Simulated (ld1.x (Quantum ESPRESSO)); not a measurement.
**Pseudopotential generation for Cu (Z = 29): RRKJ, PBE, scalar-relativistic.**

ld1.x (Quantum ESPRESSO) 7.5 input, shortened:

```
&input
   title='Cu', zed=29., rel=1, dft='PBE', iswitch=3,
   config='[Ar] 3d10 4s0 4p0'
 /
 &inputp
   pseudotype=2, tm=.false., lloc=-2, rcloc=0.50,
   nlcc=.false.
 /
3
3S  1  0   2.00   0.00  0.65  0.65  0.0
3P  2  1   6.00   0.00  0.70  0.70  0.0
3D  3  2  10.00   0.00  0.85  0.85  0.0
 &test
   configts(1)='3s2 3p6 3d10 4s0 4p0'
 /
```

All-electron outer shells of the reference configuration (PBE, scalar-relativistic, ld1.x):

```tsv
shell	level (eV)	outermost node (bohr)	outermost maximum (bohr)
2p	-925.37	–	0.16
3s	-123.32	0.29	0.61
3p	-80.79	0.26	0.62
3d	-13.66	–	0.60
4s	-11.89	0.89	2.13
4p	-6.55	0.97	2.81
```

Problem. Does the generator finish with these settings?

Solution. No. ld1.x (Quantum ESPRESSO) 7.5 stopped with "compute_phi: phi has nodes before r_c": the RRKJ expansion in Bessel functions gave a pseudo-wave with a node inside its radius. Before that it printed "This function has    1 nodes for 0 < r <    0.643".

Timing: the run behind this lasted 0.12 s of wall time on one thread (processor not recorded).
